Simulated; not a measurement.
Results at the PBE0-D4/def2-TZVP geometry: LUMO energy (PBE0/def2-TZVPP) 1.03 eV; HOMO energy (ωB97M-V/def2-TZVPP) -8.45 eV; size of the dipole moment (B3LYP/def2-TZVPP) 1.57 D.

Each molecule was computed in one conformer, which needn't be the lowest.

Which molecule gave them?
A. `F/C=[C]1\[O][GeH2]1`
B. `CCCSC`
C. `C=C[O][AlH2]`
D. `CCC(C)S`

B. The others give `CCC(C)S`: 0.61, -8.98, 1.66; `C=C[O][AlH2]`: -1.29, -9.02, 1.01; `F/C=[C]1\[O][GeH2]1`: -1.34, -8.74, 4.19.

B3LYP here is the variant with VWN-RPA as its local correlation; programs differ in this.

Wall times of runs on species here: PBE0-D4/def2-TZVP vibrational analysis (3 runs), 2.1 to 4.7 min each. They ran on 2 to 4 threads of Arm Neoverse V1 or Intel Xeon. Shared hosts; development build.
